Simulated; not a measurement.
Consider the cleavage of the B–Al bond: `[BH2][AlH][CH2][SiH3]` + `CN[SiH2]N` → `BN[SiH2]NC` + `[AlH2][CH2][SiH3]`.

Gas-phase electronic energies from the program, PBE0-D4/def2-TZVP geometries. CCSD(T)/CBS adds triple-zeta CCSD(T) − MP2 to the extrapolated MP2 energy (def2 sets, frozen cores). DFT in def2-TZVPP. B3LYP here is the variant with VWN-RPA as its local correlation; programs differ in this. Each species was taken in one conformer, which may not be the lowest.

| level | ΔE (kJ/mol) |
| --- | --- |
| r2SCAN-D4 | -172.8 |
| B3LYP-D4 | -176.8 |
| ωB97M-V | -177.6 |
| B2PLYP | -177.0 |
| r2SCAN | -172.2 |
| HF/def2-TZVPP | -171.0 |
| MP2/def2-TZVPP | -181.2 |
| HF/def2-QZVPP | -171.1 |

(1) What does CCSD(T)/CBS give? (An estimate is asked.)

Largest T1 diagnostic among the species: 0.012.

Answers

(1) Computed: -171.4 kJ/mol. The listed levels differ from it by -1.4, -5.4, -6.2, -5.6, -0.8, 0.4, -9.8, 0.3 kJ/mol.

The D4 term adds −3.1 kJ/mol with B3LYP and −1.7 kJ/mol with PBE0; it sums over pairs of atoms, weighted by their polarisabilities, and B3LYP, whose exchange is more repulsive, gets the larger term.

CCSD(T)/CBS has its own doubt, a few kJ/mol and more with outer-core shells, so smaller differences from it don't rank the levels.

Wall-clock times of runs on species here (10 to 14 atoms): PBE0-D4/def2-TZVPP single point (4 runs), 1.7 to 4.3 s each; CCSD(T)/def2-TZVPP single point (4 runs), 18 s to 9.5 min each. They ran on 2 to 4 threads of various AMD EPYC, Arm Neoverse and Intel Xeon processors. The hosts were shared, so the times are rough. The program was a development build.
